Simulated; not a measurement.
Results at the PBE0-D4/def2-TZVP geometry: HOMO energy (ωB97M-V/def2-TZVPP) -8.70 eV; HOMO–LUMO gap (PBE0/def2-TZVPP) 7.07 eV; LUMO energy (PBE0/def2-TZVPP) 0.65 eV.

Each molecule was computed in one conformer, which needn't be the lowest.

Problem. Which molecule gave them?
A. `CN([SiH2]Cl)[SiH2]Cl`
B. `C[SiH2][NH][GeH3]`
C. `CC(C)(C)[N]([GeH3])[Si](C)(C)C`
D. `BN([SiH2]C)[SiH](C)C`

Solution. C. The others give `BN([SiH2]C)[SiH](C)C`: -10.22, 7.63, -0.34; `CN([SiH2]Cl)[SiH2]Cl`: -10.15, 8.06, 0.18; `C[SiH2][NH][GeH3]`: -9.42, 7.42, 0.28.

Wall time of a run on species here: PBE0-D4/def2-TZVP vibrational analysis, 2.9 min. It ran on 4 threads of Arm Neoverse V2. Shared host; development build.
